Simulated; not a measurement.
Reactions of CH8GeOSSi, SMILES `CO[SiH2][S][GeH3]`.

Computed with an electronic-structure code on PBE0-D4/def2-TZVP structures; ΔE is electronic, products minus reactants. CCSD(T)/CBS adds triple-zeta CCSD(T) − MP2 to the extrapolated MP2 energy (def2 sets, frozen cores). This one scheme is used for every species. DFT in def2-TZVPP. For Ge outer-core shells are correlated without core-valence functions, which leaves a few kJ/mol of doubt a bond. Scalar relativity is left out up to krypton. Each species was taken in one conformer, which may not be the lowest.

| reaction | ωB97M-V (kcal/mol) |
| --- | --- |
| `CO[SiH2][S][GeH3]` + `O=C(O)C(F)(F)F` → `COC(=O)C(F)(F)F` + `O[SiH2][S][GeH3]` | -4.0 |
| `CO[SiH2][S][GeH3]` + `C[SiH2]N` → `C[SiH2][NH][GeH3]` + `CO[SiH2]S` | 10.8 |
| `CO[SiH2][S][GeH3]` + HCl → `CO[SiH2]Cl` + `[SH][GeH3]` | -9.5 |
| `CO[SiH2][S][GeH3]` + `NC1(O)C=N1` → `CNC1(O)C=N1` + `O[SiH2][S][GeH3]` | -5.4 |
| `CO[SiH2][S][GeH3]` + `N=C=O` → `O=C=[N][GeH3]` + `CO[SiH2]S` | 3.3 |
| `CO[SiH2][S][GeH3]` + `O[SiH](O)O` → `CO[SiH2]O[SiH](O)O` + `[SH][GeH3]` | -14.2 |
| `CO[SiH2][S][GeH3]` + `N=C1O[SiH2]1` → `[GeH3]/[N]=C1\O[SiH2]1` + `CO[SiH2]S` | 10.5 |
| `CO[SiH2][S][GeH3]` + `F[SiH](F)S` → `CO[SiH2]S[SiH](F)F` + `[SH][GeH3]` | -0.5 |
| `CO[SiH2][S][GeH3]` + acetic acid → `CC(=O)[O][GeH3]` + `CO[SiH2]S` | 5.1 |
| `CO[SiH2][S][GeH3]` + `BO` → `B[O][GeH3]` + `CO[SiH2]S` | 7.6 |

Give the CCSD(T)/CBS values in the same order. (Best estimate.)

Computed: -4.7, 10.3, -8.8, -5.8, 3.1, -14.1, 9.8, 0.0, 5.0, 7.8 kcal/mol.

Largest T1 diagnostic: 0.018, for `N=C=O`.

Wall-clock times of runs on species here (2 to 15 atoms): PBE0-D4/def2-TZVPP single point (24 runs), 0.2 to 8.5 s each on 2 to 4 threads, plus one NVIDIA H100 GPU for 4 of the runs; PBE0-D4/def2-TZVP vibrational analysis (19 runs), 1.5 s to 3.2 min each on 2 to 4 threads, plus one NVIDIA H100 GPU for 2 of the runs. They ran on various AMD EPYC and Arm Neoverse processors (where recorded). Some hosts and some GPUs were shared with other jobs. The program was a development build.
